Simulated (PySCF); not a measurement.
Computed Raman spectrum (relative Raman activity) of a molecule C3H5NOSi. Coordinates come from a ωB97X-D3(BJ)/def2-SVP optimisation. One conformer was computed; it need not be the lowest. These are ωB97X-D3(BJ)/def2-SVP in PySCF 2.14.0 values and carry that method's errors. Frequencies are harmonic and unscaled.

Lines under 2 % of the strongest are left out, and lines within 2 cm⁻¹ are merged.

```tsv
ν (cm⁻¹)	relative intensity
139	2.7
181	3.4
436	2.1
704	7.6
772	9.3
865	2.9
901	2.7
927	4.3
1034	2.0
1148	7.9
1350	4.4
1635	29
1696	3.7
2300	100
3158	97
3206	81
3255	82
3932	46
```

Which structure fits?
(A) O[Si@H]1C=CN=C1
(B) [SiH3]c1cocn1
(C) O=C[C@H]1N=C[SiH2]1
(D) C=C[SiH2]N=C=O

A, O[Si@H]1C=CN=C1
